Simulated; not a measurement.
Fm+, configuration [Rn] 5f12 7s1. Method: Dirac Kohn-Sham, exchange-only LDA, spin-unpolarised, spherical densities, point nucleus; open shells are shared between the two j in proportion to 2j + 1; computed with a radial shooting solver on a logarithmic mesh with Libxc functionals.

Unscreened Slater integrals over Kohn-Sham orbitals (eV). Large and small components are both included. Empty in this configuration: 6d3/2.

integral           value
F0(7s1/2,7s1/2)   6.9720
F0(7s1/2,5f7/2)   8.8321
G3(7s1/2,5f7/2)  0.51384
F0(7s1/2,5f5/2)   8.8624
G3(7s1/2,5f5/2)  0.46530
F0(7s1/2,6p3/2)   8.5183
G1(7s1/2,6p3/2)   1.1460
F0(7s1/2,6d3/2)   7.4590
G2(7s1/2,6d3/2)   3.1488
F0(5f7/2,5f7/2)   21.791
F2(5f7/2,5f7/2)   10.568
F4(5f7/2,5f7/2)   6.8379
F6(5f7/2,5f7/2)   5.0014
F0(5f7/2,5f5/2)   22.219
F2(5f7/2,5f5/2)   10.802
F4(5f7/2,5f5/2)   6.9991
G2(5f7/2,5f5/2)   10.783
G4(5f7/2,5f5/2)   6.9894
G6(5f7/2,5f5/2)   5.1161
F0(5f7/2,6p3/2)   16.561
F2(5f7/2,6p3/2)   6.9491
G2(5f7/2,6p3/2)   4.4375
G4(5f7/2,6p3/2)   3.2490
F0(5f7/2,6d3/2)   10.737
F2(5f7/2,6d3/2)   3.0136
G3(5f7/2,6d3/2)   1.2757
G5(5f7/2,6d3/2)  0.93537
F0(5f5/2,5f5/2)   22.668
F2(5f5/2,5f5/2)   11.061
F4(5f5/2,5f5/2)   7.1793
F0(5f5/2,6p3/2)   16.740
F2(5f5/2,6p3/2)   6.8810
G2(5f5/2,6p3/2)   4.2116
G4(5f5/2,6p3/2)   3.1125
F0(5f5/2,6d3/2)   10.791
F2(5f5/2,6d3/2)   2.9105
G1(5f5/2,6d3/2)   1.6221
G3(5f5/2,6d3/2)   1.1604
F0(6p3/2,6p3/2)   14.467
F2(6p3/2,6p3/2)   7.8442
F0(6p3/2,6d3/2)   10.190
F2(6p3/2,6d3/2)   4.4699
G1(6p3/2,6d3/2)   4.9138
G3(6p3/2,6d3/2)   3.0019
F0(6d3/2,6d3/2)   8.3042
F2(6d3/2,6d3/2)   4.1551

Time and hardware: the run behind this took 0.25 s (wall time) on one thread (processor not recorded).
